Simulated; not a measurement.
input.yaml

```yaml
crystal:
  periodic: [false, false, false]
  atoms:
    - { symbol: W, position_ang: [0.0, 0.0, 0.0] }
    - { symbol: Cl, position_ang: [0.0, 0.0, 2.74] }
    - { symbol: O, position_ang: [1.94, 0.0, 0.0] }
    - { symbol: H, position_ang: [2.2771, -0.9519, -0.0197] }
    - { symbol: O, position_ang: [0.0, 1.94, 0.0] }
    - { symbol: H, position_ang: [-0.6343, 2.2771, -0.71] }
    - { symbol: O, position_ang: [-1.94, 0.0, 0.0] }
    - { symbol: H, position_ang: [-2.2771, -0.1263, 0.9437] }
    - { symbol: O, position_ang: [0.0, -1.94, 0.0] }
    - { symbol: H, position_ang: [0.3816, -2.2771, 0.8723] }
    - { symbol: F, position_ang: [0.0, 0.0, -1.85] }
    - { symbol: F, position_ang: [1.4129, 1.4719, 0.6779] }
    - { symbol: H, position_ang: [1.0415, 1.085, 1.856] }
basis:
  gaussian: { orbitals: def2-SVP }
hamiltonian:
  xc: pbe
relax:
  f_tol: 0.15
  max_steps: 25
  restrain:
    - { distance: [0, 11], at: 1.85, k: 30.0 }
    - { distance: [12, 1], at: 1.37, k: 30.0 }
    - { distance: [0, 1], at: 3.59, k: 30.0 }
    - { distance: [12, 11], at: 2.12, k: 30.0 }
```

Launched with:

```bash
$ dft run input.yaml --threads 4 --pin off --max-ram 5120MiB --backend cpu --events-out ev --progress --plain --runs-dir out
```

Hardware: 4 threads of Intel(R) Xeon(R) 6975P-C (Granite Rapids), on a shared host.

Roughly how long does this run take, and how much memory?

26 s, with a peak of 0.26 GiB, for 17 ionic steps.
